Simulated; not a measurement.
Values are calculated unless marked as measured or tabulated.
Pu29+, 65 electrons, occupied as [Kr] 4d10 4f14 5s2 5p3.

Code: a radial shooting solver on a logarithmic mesh with Libxc functionals. Model: Dirac Kohn-Sham, relativistic LDA (MacDonald-Vosko exchange, VWN5 correlation), spin-unpolarised, spherical densities, finite nucleus; open shells fill j = l - 1/2 first; Fermi nuclear charge, rms radius 5.8948 fm.

Energy parts (hartree):
total: -29224.3559
kinetic: 36054.8031
electron-nucleus: -73764.6761
Hartree: 8862.9157
exchange-correlation: -377.3987

Orbitals (lengths in bohr, moments of r in powers of bohr):
orbital  occ.  eigenvalue (hartree)  <1/r>
1s1/2       2             -4473.322  126.5
2s1/2       2             -867.4266  32.16
2p1/2       2             -839.4343  32.13
2p3/2       4             -685.2942  23.29
3s1/2       2             -242.3016  11.71
3p1/2       2             -229.3378  11.63
3p3/2       4             -193.4712  9.277
3d3/2       4             -172.7619  9.190
3d5/2       6             -165.5043  8.724
4s1/2       2             -83.28647  5.064
4p1/2       2             -77.34003  4.962
4p3/2       4             -67.69817  4.155
4d3/2       4             -58.15989  3.992
4d5/2       6             -56.36169  3.830
4f5/2       6             -43.76706  3.597
4f7/2       8             -43.27431  3.537
5s1/2       2             -38.38146  2.451
5p1/2       2             -35.83821  2.371
5p3/2       1             -32.86505  2.097

The highest occupied level is 5p3/2 at -894.30 eV. The electron density at the nucleus is 7.115e+06 e/bohr^3.

Cost: the run behind this needed 0.13 s of wall time on one thread (processor not recorded).
